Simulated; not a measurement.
CH6GeOSi can be A, `C1[O][GeH2][SiH2]1`, or B, `[GeH3][SiH]1CO1`.

Isolated molecules relaxed with PBE0-D4/def2-TZVP; ΔE leaves out vibrations. CCSD(T)/CBS is the MP2 limit (def2-TZVPP, def2-QZVPP) plus CCSD(T) − MP2 in def2-TZVPP, frozen cores. Functionals use def2-TZVPP. B3LYP here is the variant with VWN-RPA as its local correlation; programs differ in this. For Ge outer-core shells are correlated without core-valence functions, which leaves a few kJ/mol of doubt a bond. Scalar relativity is left out up to krypton.

Q: Which isomer does CCSD(T)/CBS put lower? Give the gap. (Estimate.)

A: The calculation gave: A, by 7.4 kJ/mol.

Q: Give E(B) − E(A) in kJ/mol with MP2/def2-TZVPP, HF/def2-TZVPP, B3LYP, CCSD/def2-TZVPP, PBE0-D4, B3LYP-D4, CCSD(T)/def2-TZVPP. (Estimate.)

A: Computed: MP2/def2-TZVPP 7.7, HF/def2-TZVPP 15.1, B3LYP 4.0, CCSD/def2-TZVPP 8.9, PBE0-D4 8.7, B3LYP-D4 7.2, CCSD(T)/def2-TZVPP 8.3. None reverses the order clearly.

Largest T1 diagnostic: 0.014.

The D4 term adds +3.2 kJ/mol with B3LYP and +1.5 kJ/mol with PBE0; it sums over pairs of atoms, weighted by their polarisabilities, and B3LYP, whose exchange is more repulsive, gets the larger term. In def2-TZVPP, CCSD(T) changes the Hartree–Fock value by −6.8 kJ/mol (the triples alone add −0.6 kJ/mol) and MP2 changes it by −7.4 kJ/mol.

Wall times of runs on species here (10 atoms): PBE0-D4/def2-TZVPP single point (2 runs), 1.6 to 2.4 s each; MP2/def2-QZVPP single point (2 runs), 13 to 16 s each; PBE0-D4/def2-TZVP relaxation (2 runs), 12 to 36 s each; PBE0-D4/def2-TZVP vibrational analysis, 73 s. They ran on 4 threads of Intel Xeon 6975P-C or Intel Xeon at 2.6 GHz. The hosts were shared, and the program was a development build.
